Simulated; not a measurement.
Reactions of CH6F2O2Si2, SMILES `C[SiH](O)[Si](O)(F)F`.

Isolated molecules relaxed with PBE0-D4/def2-TZVP; ΔE leaves out vibrations. CCSD(T)/CBS is the MP2 limit (def2-TZVPP, def2-QZVPP) plus CCSD(T) − MP2 in def2-TZVPP, frozen cores. This one scheme is used for every species. For Br, Ge outer-core shells are correlated without core-valence functions, which leaves a few kJ/mol of doubt a bond. Scalar relativity is left out up to krypton. Each species was taken in one conformer, which may not be the lowest.

```tsv
reaction	HF/CBS(def2) (eV)
`C[SiH](O)[Si](O)(F)F` + HBr → `C[SiH](O)Br` + `O[SiH](F)F`	-1.51
`C[SiH](O)[Si](O)(F)F` + `C#CN` → `C#CNC` + `O[SiH2][Si](O)(F)F`	0.71
`C[SiH](O)[Si](O)(F)F` + `C[O][GeH2][OH]` → `CO[Si](O)(F)F` + `C[SiH](O)[GeH2][OH]`	-1.07
`C[SiH](O)[Si](O)(F)F` + `[OH][GeH2][O][SiH](O)O` → `O[SiH](O)O[Si](O)(F)F` + `C[SiH](O)[GeH2][OH]`	-1.01
`C[SiH](O)[Si](O)(F)F` + `C1=NCCO1` → `CC1=NCCO1` + `O[SiH2][Si](O)(F)F`	0.12
`C[SiH](O)[Si](O)(F)F` + phenol → `O[SiH2][Si](O)(F)F` + `Cc1cccc(O)c1`	0.41
`C[SiH](O)[Si](O)(F)F` + `CO[SiH](O)F` → `C[Si@H](O)O[Si@@H](O)F` + `C[Si](O)(F)F`	-2.86
`C[SiH](O)[Si](O)(F)F` + H₂O → `O[Si](O)(F)F` + `C[SiH2]O`	-1.66
`C[SiH](O)[Si](O)(F)F` + `[OH][GeH2][OH]` → `C[SiH](O)[O][GeH2][OH]` + `O[SiH](F)F`	-1.84
`C[SiH](O)[Si](O)(F)F` + `C=C[SiH](O)O` → `C=C[Si@@H](O)O[Si@@H](C)O` + `O[SiH](F)F`	-1.83
```

Q: Give the CCSD(T)/CBS values in the same order. (Estimate.)

A: The calculation gave: -1.35, 0.84, -1.00, -0.94, 0.23, 0.44, -2.82, -1.30, -1.65, -1.59 eV.

Largest T1 diagnostic: 0.014, for `C1=NCCO1`.

Wall times of runs on species here (2 to 18 atoms): PBE0-D4/def2-TZVPP single point (26 runs), 0.2 to 10 s each on 2 to 4 threads, plus one NVIDIA H100 GPU for 9 of the runs; PBE0-D4/def2-TZVP vibrational analysis (18 runs), 0.8 s to 3.5 min each on 2 to 4 threads, plus one NVIDIA H100 GPU for 2 of the runs. They ran on various AMD EPYC and Arm Neoverse processors (where recorded). Some hosts and some GPUs were shared with other jobs. The program was a development build.
